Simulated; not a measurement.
Calculated with an electronic-structure code (gas phase, PBE0-D4/def2-TZVP geometries, no zero-point term in ΔE). CBS: MP2 limit from def2 TZ/QZ plus the TZ coupled-cluster correction, frozen cores. This one scheme is used for every species. DFT in def2-TZVPP. For Ga outer-core shells are correlated without core-valence functions, which leaves a few kJ/mol of doubt a bond. Scalar relativity is left out up to krypton. One conformer a species, not always the lowest.

`[NH2][Ga]([NH2])[NH2]` + `CNC` → `C[N](C)[Ga]([NH2])[NH2]` + NH₃  (ligand exchange at a Ga–N bond)

**Question.** Is it downhill or uphill in electronic energy at CCSD(T)/CBS, and by how much? (An estimate is asked.)

**Answer.** The calculation gave: Nearly level: ΔE = 0.0 kcal/mol.

**Question.** What do these levels give: BLYP-D4, B97M-V, r2SCAN0-D4, B2PLYP, CCSD/def2-SVP, HF/CBS(def2)? (Estimate.)

**Answer.** The program gave: BLYP-D4 -0.9, B97M-V 0.1, r2SCAN0-D4 0.6, B2PLYP 1.1, CCSD/def2-SVP -0.2, HF/CBS(def2) 4.0 kcal/mol.

**Question.** What do rigid-rotor, harmonic-oscillator terms from PBE0-D4/def2-TZVP frequencies (298.15 K, 1 bar) make of the CCSD(T)/CBS value? (Best estimate.)

**Answer.** Computed: ΔZPE = -1.2 kcal/mol, ΔH = -0.3 kcal/mol, ΔS = -5 J/(mol·K), ΔG = +0.1 kcal/mol. Modes under 50 cm⁻¹ make the entropy rough.

Largest T1 diagnostic among the species: 0.012.

In def2-TZVPP, CCSD(T) changes the Hartree–Fock value by −4.3 kcal/mol (the triples alone add −0.7 kcal/mol) and MP2 changes it by −4.8 kcal/mol. At CCSD(T), def2-SVP lies −0.8 kcal/mol from the extrapolated value and def2-TZVPP −0.4 kcal/mol.

Wall times of runs on species here (4 to 16 atoms): BLYP-D4/def2-TZVPP single point (4 runs), 0.46 to 15 s each on 2 to 4 threads, plus one NVIDIA H100 GPU for one of the runs; PBE0-D4/def2-TZVP vibrational analysis (4 runs), 7.5 s to 4.1 min each on 2 to 4 threads, plus one NVIDIA H100 GPU for one of the runs. The processor was AMD EPYC 7R13 (where recorded). Some hosts and some GPUs were shared with other jobs. The program was a development build.
